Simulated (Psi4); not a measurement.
Intended: cyanoethylene (C3H3N), singlet, geometry from GFN2-xTB, CCSD/6-31G in Psi4 1.11.

Here is a job for Psi4.
```
memory 2 GB

molecule mol {
0 1
  C    -0.180790   -1.615804    0.000369
  C     0.566617   -0.518232   -0.002496
  C     0.009846    0.778324    0.000146
  H    -1.257314   -1.565384    0.004886
  H     0.261224   -2.597650   -0.001716
  H     1.648648   -0.554021   -0.007033
  N    -0.432371    1.835904    0.002250

set basis 6-31g
set reference rhf

energy('ccsd')
print_variables()
```

What the program printed (banner, timings and long lists left out):

```
Traceback (most recent call last):
  File "psi4", line 375, in <module>

  File "<string>", line 15
SyntaxError: '{' was never closed

!--------------------------------!
!                                !
!  '{' was never closed          !
!                                !
!--------------------------------!
```

What went wrong, and how is it mended?

The molecule block isn't closed. The program stops before any SCF cycle: `SyntaxError: '{' was never closed`. Mend: close it with }.
```diff
+}
```
The mended run converges to -170.09461 Eh.
